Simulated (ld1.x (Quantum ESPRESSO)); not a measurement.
# Which change was made? (Np, TM)

Np, norm-conserving Troullier–Martins (Kleinman–Bylander form), made with ld1.x (Quantum ESPRESSO) 7.5 (PBEsol, scalar-relativistic). Core [Xe] 4f14 5d10, reference 5f4 6s2 6p6 6d1 7s1.75 7p0.25. Waves: 6s (bound): rc 2.20 bohr; 6d (bound): rc 4.10 bohr; 5f (bound): rc 1.80 bohr; 6p (bound): rc 2.30 bohr. Local part: the p channel. Core correction: none.

Occupied shells without a wave of their own: 7p, 7s. They enter only through the test configuration that unscreens the potential.

Cutoffs, loose and tight: the cutoffs (Ry, on a coarse ladder) from which the occupation-weighted sum of valence levels, in a spherical-Bessel basis at the reference potential, stays within 10 and 1 mRy of its value at 400 Ry. They do not see the model core or the augmentation charge, which bear on the density cutoff. Test errors are all-electron minus pseudo excitation energies from the reference, over the configurations 5f4 6s2 6p6 6d1 7s2 7p0; 5f4 6s2 6p6 6d1 7s1 7p0; 5f4 6s2 6p6 6d1 7s0 7p0; 5f3 6s2 6p6 6d0 7s0 7p0; 5f4 6s2 6p6 6d0 7s0 7p0; 5f4 6s2 6p6 6d2 7s1 7p0; 5f4 6s2 6p6 6d1 7s0 7p1; variants that change the core or the reference have their own tests. The largest error is taken over the tests solved by every variant that gives reliable tests at all, those not shown here included: 5f3 6s2 6p6 6d0 7s0 7p0; 5f4 6s2 6p6 6d0 7s0 7p0; 5f4 6s2 6p6 6d1 7s0 7p0; 5f4 6s2 6p6 6d1 7s1 7p0; 5f4 6s2 6p6 6d1 7s2 7p0; 5f4 6s2 6p6 6d2 7s1 7p0.

The base gives: outcome: generated, misses its reference levels by 0.93 eV; cutoff, loose: 90 Ry; cutoff, tight: 100 Ry; bound ghosts: none; largest test error (meV): -812.

Problem. After one change the result is: outcome: failed: run_pseudo: Errors in PS-KS equation. Which change was it?
A. wave 5f (bound): rc 1.80 bohr becomes 5f (bound): rc 1.86 bohr
B. reference 5f4 6s2 6p6 6d1 7s2 7p0
C. wave 6p (bound): rc 2.30 bohr becomes 6p (bound): rc 2.44 bohr
D. wave 6s (bound): rc 2.20 bohr becomes 6s (bound): rc 2.84 bohr

Solution. A. The others give: reference 5f4 6s2 6p6 6d1 7s2 7p0 → outcome: generated, misses its reference levels by 0.91 eV; cutoff, loose: 90 Ry; cutoff, tight: 100 Ry; bound ghosts: none; largest test error (meV): -3938 over the solved tests; 1 of 7 tests not solved or not reliable | wave 6p (bound): rc 2.30 bohr becomes 6p (bound): rc 2.44 bohr → outcome: generated, misses its reference levels by 1.27 eV; cutoff, loose: 90 Ry; cutoff, tight: 100 Ry; bound ghosts: none; largest test error (meV): -1878 | wave 6s (bound): rc 2.20 bohr becomes 6s (bound): rc 2.84 bohr → outcome: generated, misses its reference levels by 1.48 eV; cutoff, loose: 90 Ry; cutoff, tight: 100 Ry; bound ghosts: none; largest test error (meV): -2747.

Cost: 5 timed runs behind this (1 unconverged or failed) lasted 0.86 to 9.9 s of wall time each (median 6 s), on one thread (processor not recorded).
